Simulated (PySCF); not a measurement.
Stepwise substitution at one centre (Ge Cl-OCH3). Gas-phase values, no solvent. One relaxed conformer stands for each flexible species; it need not be the lowest. Strings in code marks are SMILES.

The LUMO from two functionals at the same geometries (PBE0-D3(BJ)/def2-SVP), both in PySCF: PBE-D3(BJ)/def2-TZVP and B3LYP-D3(BJ)/def2-TZVP. B3LYP has the VWN-RPA correlation part, as in Gaussian. 

```csv
species,PBE-D3(BJ)/def2-TZVP (eV),B3LYP-D3(BJ)/def2-TZVP (eV)
0 of 4 Cl replaced by OCH3,-3.31,-2.66
1 of 4 Cl replaced by OCH3 (`C[O][Ge]([Cl])([Cl])[Cl]`),-2.71,-2.03
"2 of 4 Cl replaced by OCH3 (`C[O][Ge]([Cl])([Cl])[O]C` (C–O–Ge–Cl torsion 58°, Cl–Ge–O–C torsion 58°))",-2.06,-1.34
3 of 4 Cl replaced by OCH3 (`C[O][Ge]([Cl])([O]C)[O]C`),-1.38,-0.62
```

Over these rows, drawn at random from the members with no instability flagged (it was tested for open shells, ions and some series alone), PBE minus B3LYP-D3(BJ): mean -0.70 eV, from -0.76 eV to -0.65 eV.
